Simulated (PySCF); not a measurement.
Si(F)(Cl)2(OMe) (CH3Cl2FOSi), SMILES CO[Si](F)(Cl)Cl. Atoms are numbered in the order given.

```xyz
9

C     -2.3114    -0.1282    -1.2266
O     -0.9710     0.3327    -1.1516
Si     0.1800    -0.1495    -0.1091
F      0.6602    -1.6527    -0.4364
Cl     1.7778     1.0953    -0.2969
Cl    -0.5316    -0.1658     1.8141
H     -2.7985    -0.1006    -0.2375
H     -2.3525    -1.1588    -1.6167
H     -2.8602     0.5326    -1.9122
```

Geometry: B3LYP-D3(BJ)/def2-SVP. Other conformers were not sampled.

Two levels are set side by side: PBE/pcSseg-1 (PySCF) and PBE0/pcSseg-1 (PySCF). GIAO shifts against CFCl3 (¹⁹F), H2O (¹⁷O), HCl (³⁵Cl), TMS (²⁹Si), TMS (¹H), TMS (¹³C) at the same level; non-relativistic, no solvent, atoms listed together averaged. Without spin–orbit terms, shifts of atoms bonded to Cl or Br come out too high at both levels. Differences are taken from unrounded values.

| quantity | PBE |
|---|---|
| δ(¹³C) of C1 (ppm) | 58.2 |
| δ(¹⁷O) of O2 (ppm) | 79.2 |
| δ(²⁹Si) of Si3 (ppm) | -36.1 |
| δ(¹⁹F) of F4 (ppm) | -123.5 |
| δ(¹H) of H7, H8, H9 (ppm) | 4.20 |

Q: These are the PBE values. What does PBE0 give? (An estimate is asked for; the answer gives what the named calculation found.)

A: 
```tsv
quantity	PBE0	PBE minus PBE0
δ(¹³C) of C1 (ppm)	56.6	1.6
δ(¹⁷O) of O2 (ppm)	63.0	16.2
δ(²⁹Si) of Si3 (ppm)	-34.5	-1.6
δ(¹⁹F) of F4 (ppm)	-111.8	-11.7
δ(¹H) of H7, H8, H9 (ppm)	4.13	0.07
```

Rough cost on one machine, each run with all the roots and properties that it gave: PBE0 against PBE within a factor of 2.
